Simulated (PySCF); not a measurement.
C5H14AlN, SMILES C[CH2][Al]([CH3])[N](C)C, GFN2-xTB optimised geometry.

```
21

Al    -0.48     0.46     0.00
C     -1.60     2.11     0.00
H     -0.98     3.02    -0.01
H     -2.25     2.18     0.88
H     -2.26     2.17    -0.87
C      1.53     0.46     0.00
C      2.12     1.88     0.01
H      1.92    -0.08    -0.87
H      1.92    -0.09     0.87
H      1.80     2.43     0.89
H      1.80     2.43    -0.87
H      3.21     1.85     0.01
N     -1.30    -1.15     0.00
C     -2.74    -1.32     0.01
C     -0.60    -2.42     0.00
H     -3.08    -1.88    -0.88
H     -3.07    -1.88     0.90
H     -3.21    -0.34     0.01
H     -0.85    -3.02     0.88
H     -0.86    -3.02    -0.89
H      0.47    -2.24    -0.01
```

Density from PySCF with B3LYP/def2-SVP at that geometry.

Minimum of the electron density along straight lines between bonded atoms, close to the bond critical point (lines longer than 1.1 times the sum of covalent radii, or with two minima, are not listed):

```
bond     length / Å  ρ at the minimum / e bohr⁻³  ∇²ρ there / e bohr⁻⁵  position (fraction from the first atom)
-------  ----------  ---------------------------  --------------------  ---------------------------------------
Al1–C2        1.993                        0.078                  0.30                                     0.40
C2–H3         1.094                        0.267                 -0.92                                     0.62
C2–H4         1.095                        0.265                 -0.91                                     0.62
C2–H5         1.095                        0.265                 -0.91                                     0.62
Al1–C6        2.013                        0.077                  0.29                                     0.39
C6–C7         1.535                          ___                   ___                                     0.50
C6–H8         1.099                        0.265                 -0.90                                     0.62
C6–H9         1.100                        0.265                 -0.90                                     0.62
C7–H10        1.089                        0.276                 -1.00                                     0.62
C7–H11        1.089                        0.276                 -1.00                                     0.62
C7–H12        1.091                        0.275                 -1.00                                     0.62
Al1–N13       1.806                          ___                  0.63                                     0.42
N13–C14       1.449                        0.272                 -0.76                                     0.60
N13–C15       1.450                        0.271                 -0.76                                     0.60
C14–H16       1.098                        0.275                 -1.00                                     0.62
C14–H17       1.098                        0.275                 -1.00                                     0.62
C14–H18       1.090                        0.280                 -1.05                                     0.63
C15–H19       1.098                        0.275                 -1.00                                     0.62
C15–H20       1.098                        0.275                 -1.00                                     0.62
C15–H21       1.090                        0.280                 -1.05                                     0.63
```

Task: What belongs in the gaps?

Result: 
- C6–C7, ρ at the minimum / e bohr⁻³: 0.236
- C6–C7, ∇²ρ there / e bohr⁻⁵: -0.52
- Al1–N13, ρ at the minimum / e bohr⁻³: 0.089
